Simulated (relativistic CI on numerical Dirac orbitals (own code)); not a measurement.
**Electric-dipole transitions in Fm LVI**

These numbers are calculated, not measured: Dirac-Coulomb-Breit CI, separate exchange-only KLI orbitals for each configuration, a model potential for QED, unscaled Slater integrals (own radial code, finite nucleus).

Configuration list (outside the closed core [Ar] 3d10): 4s²4p⁶4d⁹, 4s²4p⁶4d⁸4f, 4s²4p⁵4d¹⁰, 4s²4p⁵4d⁹4f, 4s4p⁶4d¹⁰, 4s4p⁶4d⁹4f, 4s²4p⁶4d⁸5s, 4s²4p⁶4d⁷4f5s, 4s²4p⁶4d⁸5p, 4s²4p⁵4d⁹5s, 4s²4p⁶4d⁸5f, 4s²4p⁶4d⁷5s5p, 4p⁶4d¹⁰4f, 4s²4p⁵4d⁹5d, 4s4p⁶4d⁹5s, 4s²4p⁶4d⁸6p, 4p⁶4d¹⁰5p, 4p⁶4d⁹4f², 4p⁶4d⁸4f³, 4p⁵4d¹⁰4f², 4p⁵4d⁹4f³, 4p⁶4d⁸4f²5s, 4p⁶4d¹⁰5s, 4p⁵4d¹⁰4f5s, 4p⁶4d⁹5s², 4p⁶4d⁸4f5s², 4p⁵4d¹⁰5s², 4p⁵4d⁹4f5s². Double excitations out of closed p, d and f shells are left out; levels of such configurations are missing from the list, as are those of other unlisted configurations, and high levels can miss mixing partners. These lack a partner that the ground configuration has and come out too high: 4s²4p⁶4d⁸5p, 4s²4p⁵4d⁹5s, 4s²4p⁶4d⁸5f, 4s²4p⁵4d⁹5d, 4s²4p⁶4d⁸6p.

```csv
λ vac (Å),Lower,Upper,A (s⁻¹),E lower (10³ cm⁻¹),E upper (10³ cm⁻¹)
9.9079,4s²4p⁶4d⁹ ²D3/2 [2],4s²4p⁶4d⁸5p ²F°5/2 [303],9.45e+12,684.5,10777.5
10.737,4s²4p⁶4d⁹ ²D5/2 [1],4s²4p⁶4d⁸5p ²F°7/2 [190],9.60e+12,0.0,9313.6
10.778,4s²4p⁶4d⁹ ²D3/2 [2],4s²4p⁶4d⁸5p ²D°3/2 [217],1.49e+13,684.5,9963.1
16.493,4s²4p⁶4d⁹ ²D3/2 [2],4s²4p⁵4d¹⁰ ²P°1/2 [156],2.48e+13,684.5,6747.7
16.566,4s²4p⁶4d⁸4f ²K°15/2 [54],4s²4p⁵4d⁹4f ²I13/2 [204],1.32e+13,3504.7,9541.3
16.582,4s²4p⁶4d⁸4f ²K°13/2 [37],4s²4p⁵4d⁹4f ²I11/2 [192],1.34e+13,3305.5,9335.9
26.598,4s²4p⁶4d⁹ ²D5/2 [1],4s²4p⁶4d⁸4f ²P°3/2 [72],9.42e+12,0.0,3759.6
26.719,4s²4p⁶4d⁹ ²D5/2 [1],4s²4p⁶4d⁸4f ²P°3/2 [70],2.38e+12,0.0,3742.6
26.859,4s²4p⁶4d⁹ ²D5/2 [1],4s²4p⁶4d⁸4f ²D°5/2 [69],7.52e+12,0.0,3723.2
26.905,4s²4p⁶4d⁹ ²D5/2 [1],4s²4p⁶4d⁸4f ²F°7/2 [68],9.81e+12,0.0,3716.8
27.006,4s²4p⁶4d⁹ ²D3/2 [2],4s²4p⁶4d⁸4f ²F°5/2 [84],9.78e+12,684.5,4387.4
27.157,4s²4p⁶4d⁹ ²D5/2 [1],4s²4p⁶4d⁸4f ²D°5/2 [67],2.12e+12,0.0,3682.3
27.359,4s²4p⁶4d⁹ ²D3/2 [2],4s²4p⁶4d⁸4f ²D°3/2 [82],8.47e+12,684.5,4339.7
31.053,4s²4p⁶4d⁸4f ²F°5/2 [3],4s²4p⁵4d⁹4f ⁴D3/2 [98],1.81e+12,2558.2,5778.6
31.084,4s²4p⁶4d⁸4f ⁴P°3/2 [4],4s²4p⁵4d⁹4f ⁴P1/2 [100],3.77e+12,2575.9,5792.9
31.180,4s²4p⁶4d⁸4f ²H°11/2 [21],4s²4p⁵4d⁹4f ²G9/2 [120],1.93e+12,2845.6,6052.7
31.226,4s²4p⁶4d⁸4f ⁴I°15/2 [14],4s²4p⁵4d⁹4f ⁴H13/2 [116],3.52e+12,2787.7,5990.1
31.264,4s²4p⁶4d⁸4f ²I°13/2 [6],4s²4p⁵4d⁹4f ²H11/2 [101],3.62e+12,2609.5,5808.0
31.340,4s²4p⁶4d⁸4f ⁴H°13/2 [18],4s²4p⁵4d⁹4f ⁴G11/2 [118],2.65e+12,2816.4,6007.3
31.346,4s²4p⁶4d⁸4f ⁴F°7/2 [5],4s²4p⁵4d⁹4f ⁴F5/2 [97],1.99e+12,2584.7,5774.9
31.450,4s²4p⁶4d⁸4f ⁴G°11/2 [24],4s²4p⁵4d⁹4f ²G9/2 [123],2.00e+12,2922.6,6102.2
31.454,4s²4p⁶4d⁸4f ⁴H°11/2 [9],4s²4p⁵4d⁹4f ⁴G9/2 [102],3.10e+12,2640.1,5819.4
31.566,4s²4p⁶4d⁸4f ⁴G°9/2 [7],4s²4p⁵4d⁹4f ⁴F7/2 [99],2.73e+12,2622.9,5790.9
33.007,4s²4p⁶4d⁸4f ⁴G°9/2 [7],4s²4p⁵4d⁹4f ⁴G9/2 [89],8.66e+11,2622.9,5652.5
33.094,4s²4p⁶4d⁸4f ⁴H°11/2 [9],4s²4p⁵4d⁹4f ⁴H11/2 [91],7.46e+11,2640.1,5661.7
33.197,4s²4p⁶4d⁸4f ²H°9/2 [12],4s²4p⁵4d⁹4f ²H9/2 [95],1.27e+12,2698.6,5710.9
33.285,4s²4p⁶4d⁹ ²D5/2 [1],4s²4p⁶4d⁸4f ²F°5/2 [27],8.56e+11,0.0,3004.4
33.325,4s²4p⁶4d⁹ ²D5/2 [1],4s²4p⁶4d⁸4f ²G°7/2 [26],8.11e+11,0.0,3000.8
33.517,4s²4p⁶4d⁸4f ²I°13/2 [6],4s²4p⁵4d⁹4f ²I13/2 [87],8.08e+11,2609.5,5593.0
33.799,4s²4p⁶4d⁸4f ⁴I°15/2 [14],4s²4p⁵4d⁹4f ⁴I15/2 [96],7.81e+11,2787.7,5746.3
```

Terms are leading LS components. Brackets give the number of a level in order of energy, since labels repeat. The list gives strong lines, with weight on those to low levels, without lines whose two gauges differ by over a factor of 2.5, among the lowest 400 of 6322 levels, so that lines to higher ones, which can be the strongest, are missing. Levels whose partners in the same complex of configurations lie outside the list can be far off, and so can their lines. Rates are taken at the computed energies, electric ones in the length gauge.

At this charge energies of transitions that change n are usually good to better than 1 %, and those within a shell (Δn = 0) to a few per cent.

LS names give the leading component of a level, which can be under half, so a name can repeat, a term be missing and a line seem to break the LS rules.

Run time: the calculation behind this needed 13 s of wall time on one thread of Arm Neoverse N1. The host was shared with other jobs.
